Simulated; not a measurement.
Results of a calculation; reference values are marked as such.
Cf LII, configuration [Kr] 4d10 5f1 (not the ground configuration).

Level of theory: scalar-relativistic Kohn-Sham, LDA (Slater exchange, Perdew-Wang correlation), spin-polarised, spherical densities, finite nucleus; open shells are filled with parallel spins first (spin-orbit coupling, left out, can overturn this in heavy ions); Fermi nuclear charge, rms radius 5.84 fm (estimated from 0.836 A^(1/3) + 0.57 fm) (a radial shooting solver on a logarithmic mesh with Libxc functionals).

Energy parts (Ry):
total: -62132.0719
kinetic: 75809.3409
electron-nucleus: -150290.3403
Hartree: 13161.8788
exchange-correlation: -812.9513

Orbitals (lengths in bohr, moments of r in powers of bohr; <r^-3> diverges for s and p1/2; r(max) is where P^2 peaks; r(90%) holds 90 % of the orbital's charge):
orbital  occ.  eigenvalue (Ry)      <r^2>    r(max)  r(90%)  <r^-3>
1s down     1        -10136.97  0.0002182  0.007219  0.0231       -
1s up       1        -10136.97  0.0002182  0.007219  0.0231       -
2s up       1        -2093.396   0.003231   0.04373  0.0815       -
2s down     1        -2093.392   0.003231   0.04373  0.0815       -
2p up       3        -1734.209   0.002992   0.03807  0.0809   62400
2p down     3        -1734.205   0.002992   0.03807  0.0809   62400
3s up       1        -674.7803    0.02045    0.1240   0.196       -
3s down     1        -674.7218    0.02045    0.1240   0.196       -
3p up       3        -575.9601    0.02236    0.1282   0.207   15800
3p down     3        -575.9003    0.02236    0.1282   0.207   15810
3d up       5        -499.4116    0.01862    0.1050   0.195    1651
3d down     5        -499.3620    0.01862    0.1050   0.195    1651
4s up       1        -295.2320    0.08404    0.2668   0.388       -
4s down     1        -295.1824    0.08400    0.2668   0.388       -
4p up       3        -260.1417    0.09569    0.2844   0.416    5118
4p down     3        -260.0801    0.09561    0.2843   0.415    5122
4d up       5        -230.0348    0.09686    0.2810   0.424   524.0
4d down     5        -229.9662    0.09674    0.2810   0.424   524.6
5f up       1        -122.0599     0.3049    0.5264   0.742   55.35
5f down     0        -121.6234     0.3040    0.5252   0.741   55.65

The highest occupied level is 5f up at -1660.7 eV. The spin density at the nucleus is -39.41 e/bohr^3 (1s 0.13, 2s -5.91, 3s -16.53, 4s -17.10).

The calculation behind this took 0.19 s (wall time) on one thread (processor not recorded).
